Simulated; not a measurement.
Values are calculated unless marked as measured or tabulated.
Question: Orbital eigenvalues (eV) of neutral rutherfordium, [Rn] 5f14 6d2 7s2, of relativity; Dirac values are averaged over j with weights 2j + 1. Spin-unpolarised spherical Kohn-Sham, PBEsol, point nucleus unless stated (finite: rms radius 5.9532 fm), a radial shooting solver on a logarithmic mesh with Libxc functionals. A level marked "c x" has the speed of light scaled by that factor and shares open shells by 2j + 1; other Dirac levels either fill j = l - 1/2 first or share by 2j + 1.

shell       non-rel.
4p           -1459.5
4d           -1161.4
4f           -742.90
5s           -359.50
5p           -293.12
5d           -174.18
6s           -48.802
6p           -30.071
5f           -29.699
6d           -4.3586
7s           -4.0415
7p (empty)   -1.4688

Give the values at the level "Dirac, c x 3".

Answer: 
shell       Dirac, c x 3  change of magnitude (%)
4p               -1478.1                    +1.28
4d               -1161.1                    -0.02
4f               -736.91                    -0.81
5s               -371.80                    +3.42
5p               -297.70                    +1.56
5d               -173.71                    -0.27
6s               -50.690                    +3.87
6p               -30.430                    +1.20
5f               -28.355                    -4.52
6d               -4.1183                    -5.51
7s               -4.1513                    +2.72
7p (empty)       -1.4412                    -1.88

Timing: of two timed runs behind this, the shorter took 0.23 s of wall time and the longer 0.34 s, on one thread of Arm Neoverse N1. The hosts were shared, so the times are rough.
